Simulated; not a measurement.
`C=[C](F)[GaH][AlH2]`, charge 0, multiplicity 1.

Task: Give a relaxed structure at PBE0-D4/def2-TZVP (the Gaussian-basis code of the program). (An estimate is asked.)

Result: Computed: 
Z-matrix (Å, degrees):
```
C
C 1 1.328
H 1 1.086 2 122.1
H 1 1.082 2 119.3 3 -180.0
F 2 1.361 1 117.7 3 0.0
Ga 2 1.980 1 125.9 3 -179.9
Al 6 2.514 2 119.5 1 179.6
H 6 1.577 2 111.7 1 -0.3
H 7 1.591 6 121.0 2 -90.0
H 7 1.591 6 121.1 2 90.1
```
Point group Cs.
This is one stationary point; other conformers may exist.

Wall-clock time of a run on this molecule: PBE0-D4/def2-TZVP vibrational analysis, 4.3 min. It ran on 4 threads of Arm Neoverse V1. Shared host; development build.
